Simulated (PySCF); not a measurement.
All values below come from PBE-D3(BJ)/def2-TZVP // PBE0-D4/def2-TZVP in PySCF 2.14.0. Gas-phase values, no solvent. One relaxed conformer stands for a flexible species; it need not be the lowest. Excitations are Tamm–Dancoff values on a coarser integration grid. The basis has no diffuse functions, so Rydberg states are missing or too high.

Reference species (SMILES): `C(=C\N)/C` (neutral, multiplicity 1).

- S1–T1 gap (TDA): 1.04 eV
- S1 oscillator strength: 0.008
- HOMO–LUMO gap: 4.77 eV
- HOMO: -4.56 eV

Changed species: `NC1CC1`.

What does the change do to the S1–T1 gap (TDA), S1 oscillator strength, HOMO–LUMO gap and HOMO?

the S1–T1 gap (TDA) falls by 0.74 eV, to 0.30 eV; the S1 oscillator strength stays essentially unchanged; the HOMO–LUMO gap increases by 1.16 eV, to 5.93 eV; the HOMO falls by 0.87 eV, to -5.43 eV.
